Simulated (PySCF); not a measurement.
# Au(CO)(OMe): 2 charge schemes on one density

Compound: Au(CO)(OMe), C2H3AuO2 (singlet state).
Structure used (PBE0-D3(BJ)/def2-SVP), in Å, numbered top down from 1:
```
atom  x, y, z in Å
Au1    0.002   -0.730    1.060
C2     0.059   -0.881    2.929
O3     0.095   -0.921    4.063
O4    -0.059   -0.635   -0.870
C5    -0.030    0.539   -1.616
H6    -0.920    1.181   -1.456
H7    -0.009    0.280   -2.690
H8     0.863    1.167   -1.419
```

Density: PBE0/pcSseg-1 (def2-TZVP on Au) (PySCF); schemes: Mulliken and ESP-fitted. Isolated species at its PBE0-D3(BJ)/def2-SVP geometry, gas phase. Atoms past krypton carry effective core potentials; spin–orbit coupling is left out.

Give the atomic charges in each scheme.

In e; atoms taken as equivalent share a row and are averaged (×n: the atom named and its like, n in all):

```csv
atom,environment,Mulliken,ESP-fitted
Au1,gold bonded to C and O,+0.307,+0.181
C2,carbon bonded to Au and O,+0.263,+0.207
O3,oxygen bonded to C,-0.176,-0.107
O4,oxygen bonded to Au and C,-0.667,-0.413
C5,carbon bonded to O and 3 H,-0.007,-0.038
H6/H7/H8,hydrogen on C5,+0.093,+0.057
```

Mean size of the charges over all atoms: Mulliken 0.212 e, ESP-fitted 0.140 e. Each set sums to the total charge, 0, to within 0.001 e. The ESP scheme is a least-squares fit of atom-centred charges to the potential on four shells outside the van der Waals surface, with the total charge fixed.

Lowest charge. All schemes agree: Mulliken O4 (-0.667); ESP-fitted O4 (-0.413).

Highest charge. The schemes don't all agree: Mulliken Au1 (+0.307); ESP-fitted C2 (+0.207).

Sum the charges by element, for elements with more than one atom.

| element | atoms | Mulliken | ESP-fitted |
| --- | --- | --- | --- |
| C | 2 | +0.256 | +0.168 |
| O | 2 | -0.842 | -0.520 |
| H | 3 | +0.279 | +0.170 |

The PBE0/pcSseg-1 Au:def2-TZVP NMR shielding run behind this (8 atoms in its input) took 12 s (wall time) on one thread (processor not recorded).
